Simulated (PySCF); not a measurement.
Cards and structures have been mixed up. Pair them.

Structures:
1. `C=C=CC`
2. `FCC1=CC[CH+]C=C1`
3. `COC(=O)C(F)(F)F`

Card P (geometry GFN2-xTB):
- Rotational constants A, B, C: 34.584, 4.266, 3.993 GHz
- Static isotropic polarisability (B3LYP/def2-SVPD): 52.9 au
- Lowest triplet excitation (Tamm–Dancoff) (TDA B3LYP/def2-SVPD): 4.68 eV
- HOMO energy (B3LYP/def2-SVPD): -7.04 eV
- Lowest singlet excitation (TDDFT B3LYP/def2-SVPD): 5.66 eV (219 nm, f = 0.000)
- Strongest line among the 8 lowest singlet transitions (TDDFT B3LYP/def2-SVPD): S7 at 7.74 eV (160 nm, f = 0.801)

Card Q (geometry GFN2-xTB):
* Rotational constants A, B, C: 4.732, 1.437, 1.117 GHz
* Static isotropic polarisability (CAM-B3LYP/def2-SVPD): 75.4 au
* Isotropic shieldings of nuclei other than C and H, by class (GIAO PBE0/pcSseg-1): 431 (1 F) ppm
* Lowest triplet excitation (Tamm–Dancoff) (TDA CAM-B3LYP/def2-SVPD): 2.19 eV
* Lowest singlet excitation (TDDFT CAM-B3LYP/def2-SVPD): 3.89 eV (319 nm, f = 0.101)
* 13C chemical shifts (computed TMS as zero) by class (GIAO PBE0/pcSseg-1): 196.5 (1 C), 191.7 (1 C), 177.1 (1 C), 156.9 (1 C), 142.3 (1 C), 83.7 (1 C), 53.9 (1 C) ppm

Card R (geometry GFN2-xTB):
* Rotational constants A, B, C: 3.617, 1.512, 1.321 GHz
* Static isotropic polarisability (CAM-B3LYP/def2-SVPD): 46.9 au
* Lowest singlet excitation (TDDFT CAM-B3LYP/def2-SVPD): 5.78 eV (215 nm, f = 0.001)
* Strongest line among the 8 lowest singlet transitions (TDDFT CAM-B3LYP/def2-SVPD): S2 at 8.04 eV (154 nm, f = 0.121)
* Dipole moment (CAM-B3LYP/def2-SVPD): 3.27 D
* Point group: Cs

Each SMILES stands for a single optimised conformer of the isolated species, non-relativistic unless stated. Electronic properties by PySCF. NMR classes are plain means over equivalent atoms (diastereotopic ones count apart unless rotation or inversion swaps them), as if these changed places fast.

**Question.** Which card belongs to which structure?

**Answer.** P = 1, Q = 2, R = 3. What ties each card to its structure:
- 1 (card P), C4H6, monoisotopic mass 54.0 u, 4 heavy atoms: an asymmetric top with C = 3.993 GHz, the highest such constant on the cards; polarisability 52.9 au for 30 electrons.
- 2 (card Q), [C7H8F]+, monoisotopic mass 111.1 u, 8 heavy atoms: 7 C in 7 classes; the least shielded carbon (196.5 ppm) is a carbon bonded to 2 C and H; an asymmetric top with C = 1.117 GHz, the lowest such constant on the cards; polarisability 75.4 au for 58 electrons.
- 3 (card R), C3H3F3O2, monoisotopic mass 128.0 u, 8 heavy atoms: an asymmetric top with C = 1.321 GHz; polarisability 46.9 au for 64 electrons; dipole 3.27 D.

Wall time of the runs: TDDFT B3LYP/def2-SVPD (10 atoms), 10 s; PBE0/pcSseg-1 NMR shielding (16 atoms), 24 s; TDDFT CAM-B3LYP/def2-SVPD (2 runs, 11 to 16 atoms), 35 to 52 s each. They ran on one thread (processor not recorded). The times give a sense of scale, and aren't a controlled comparison.
